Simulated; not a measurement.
Species: Cr I. Configuration: [Ar] 3d5 4s0.5 4p0.5 (fractional occupations, a model configuration).

Method: Dirac Kohn-Sham, LDA (Slater exchange, Perdew-Wang correlation), spin-unpolarised, spherical densities, point nucleus; open shells are shared between the two j in proportion to 2j + 1; computed with a radial shooting solver on a logarithmic mesh with Libxc functionals.

Energy parts (hartree):
| part | energy |
|---|---|
| total | -1048.43856 |
| kinetic | 1060.20142 |
| electron-nucleus | -2505.38991 |
| Hartree | 443.27566 |
| exchange-correlation | -46.52574 |

Orbitals (lengths in bohr, moments of r in powers of bohr; <r^-3> diverges for s and p1/2; r(max) is where P^2 peaks):
orbital,occ.,eigenvalue (hartree),<r^-3>,<r^4>,r(max)
1s1/2,2,-215.5832,-,0.00007640,0.04168
2s1/2,2,-24.47383,-,0.01825,0.2441
2p1/2,2,-20.82111,-,0.01388,0.1961
2p3/2,4,-20.50410,353.9,0.01441,0.1984
3s1/2,2,-2.72953,-,1.466,0.7773
3p1/2,2,-1.71844,-,2.146,0.7927
3p3/2,4,-1.68076,42.31,2.233,0.7998
4s1/2,0.5,-0.17283,-,298.9,2.698
3d3/2,2,-0.14284,2.903,34.14,0.8338
3d5/2,3,-0.13995,2.851,35.38,0.8367
4p1/2,0.166667,-0.05606,-,1601,3.769
4p3/2,0.333333,-0.05497,1.236,1663,3.810
5s1/2,0,-0.01127,-,37950,9.432

The highest occupied level is 4p3/2 at -1.496 eV. Summed over all electrons, <r^2> = 46.27 bohr^2, which gives a Langevin (diamagnetic) susceptibility term of -36.6 x 10^-6 cm^3/mol. The density falls to 0.001 e/bohr^3 at r = 4.51 bohr.

Time and hardware: the run behind this took 0.13 s (wall time) on one thread (processor not recorded).
